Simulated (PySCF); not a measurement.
Computed IR spectrum (relative IR intensity) of a molecule C4H4N2. Geometry: PBE-D3(BJ)/def2-SVP. One conformer was computed; it need not be the lowest. Computed with PBE-D3(BJ)/def2-SVP in PySCF. No scaling factor is applied to the harmonic values.

Lines under 2 % of the strongest are left out, and lines within 2 cm⁻¹ are merged.

```tsv
ν (cm⁻¹)	relative intensity
317	3.8
609	15
676	5.7
719	43
800	2.4
985	8.2
1058	5.3
1203	13
1401	66
1444	7.6
1575	100
1582	66
3075	29
3077	31
3084	16
3137	8.7
```

**Question.** Which structure fits?
A) c1cncnc1
B) N#CC1=NCC1
C) c1cnccn1
D) C=C1C=NC=N1

**Answer.** A, c1cncnc1
